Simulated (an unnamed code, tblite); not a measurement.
Removing an electron: the cluster Si4C4⁻ (the lowest doublet isomer of a short search). Charge -1, multiplicity 2. Geometry: r2SCAN-D4/def2-SVPD. The unnamed code, gas phase; energy differences of separate SCF runs; the oxidised species is a triplet (the singlet lies 0.07 eV higher at PBE0-D4/def2-TZVPD).

```xyz
8

Si    0.058   -1.365   -1.439
Si    0.077   -0.004    2.244
Si   -0.859    0.189   -2.949
Si    1.968   -0.840    0.161
C    -1.073    0.763    0.088
C     1.762   -0.136    1.737
C    -0.902    0.277   -1.159
C    -1.031    1.116    1.316
```

The xTB rows come from tblite. The order of the spin states hangs on the level: the singlet lies 0.21 eV below the triplet at PBE-D4/def2-TZVPD, but 0.07 eV above it at PBE0-D4/def2-TZVPD. The singlet is doubtful at PBE0-D4/def2-TZVPD (restricted singlet with a triplet 0.07 eV lower at the same geometry). The structure comes from a short search, and lower isomers may exist.

```json
{"level": "GFN1-xTB", "−HOMO (eV)": "–", "vertical IE (eV)": "6.88", "−LUMO (eV)": "–", "HOMO–LUMO gap (eV)": "–"}
{"level": "PBE-D4/def2-TZVPD", "−HOMO (eV)": "1.13", "vertical IE (eV)": "3.23", "−LUMO (eV)": "0.35", "HOMO–LUMO gap (eV)": "0.78"}
```

(1) Estimate the rows for GFN2-xTB, PBE0-D4/def2-TZVPD.

Answers

(1) 
| level | −HOMO (eV) | vertical IE (eV) | −LUMO (eV) | HOMO–LUMO gap (eV) |
| --- | --- | --- | --- | --- |
| GFN2-xTB | – | 4.51 | – | – |
| PBE0-D4/def2-TZVPD | 1.79 | 3.20 | -0.32 | 2.11 |

  HOMO and LUMO are the levels of the spin that leaves or enters (xTB has no such levels and no spin-polarisation term). Other spin states of the ions may lie lower, which would lower the ionisation energy or raise the affinity. Raw xTB energy differences between charge states are shifted by several eV; the methods need an empirical correction for them.

Wall time of the runs with 8 atoms in the input: PBE-D4/def2-TZVPD single point in the unnamed code (2 runs), 14 s each on 4 threads; PBE0-D4/def2-TZVPD single point in the unnamed code (2 runs), 93 s to 1.7 min each on 4 threads. They ran on Arm Neoverse V2. The hosts were shared, so the times are rough. The unnamed code was a development build.
